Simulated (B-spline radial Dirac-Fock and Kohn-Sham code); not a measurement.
**At⁶⁺: L3-M45M45 lines in intermediate coupling**

System: At⁶⁺, configuration [Xe] 4f14 5d10 6s1.

Model: relaxed Dirac-Fock hole states (ΔSCF) with Breit and QED corrections and a finite nucleus. Program: a B-spline atomic structure program. The two-hole levels come from diagonalising the Coulomb interaction among the jj configurations; intensities are independent-particle Coulomb rates. Kinetic energies are from the vacuum level. Electron correlation is not included. Open outer shells are spectators and are not coupled to the holes.

```tsv
kinetic energy (eV)	J	leading jj holes (weight)	leading LS term (weight)	intensity (%)
8200.4	0	M4M4 (0.99)	³P0 (0.53)	0.5
8228.1	2	M4M4 (1.00)	³F2 (0.62)	2.7
8338.6	4	M4M5 (1.00)	¹G4 (0.85)	47.6
8339.8	1	M4M5 (1.00)	³P1 (1.00)	0.5
8345.0	2	M4M5 (1.00)	³P2 (0.51)	6.0
8356.2	3	M4M5 (1.00)	³F3 (1.00)	7.9
8441.8	0	M5M5 (0.99)	¹S0 (0.53)	1.5
8465.0	2	M5M5 (1.00)	¹D2 (0.49)	8.0
8475.0	4	M5M5 (1.00)	³F4 (0.85)	25.1
```

The strongest line, by its leading LS label ¹G4, lies at 8338.6 eV. The mean weight of the leading component is 1.00 in jj and 0.71 in LS coupling, so jj labels describe these levels better.

Run: 58 s of CPU time on 1 thread of Neoverse-V1 (shared host), peak memory 0.58 GiB.

Values without a named source are computed, but for edge energies of neutral atoms, which are taken from tables.
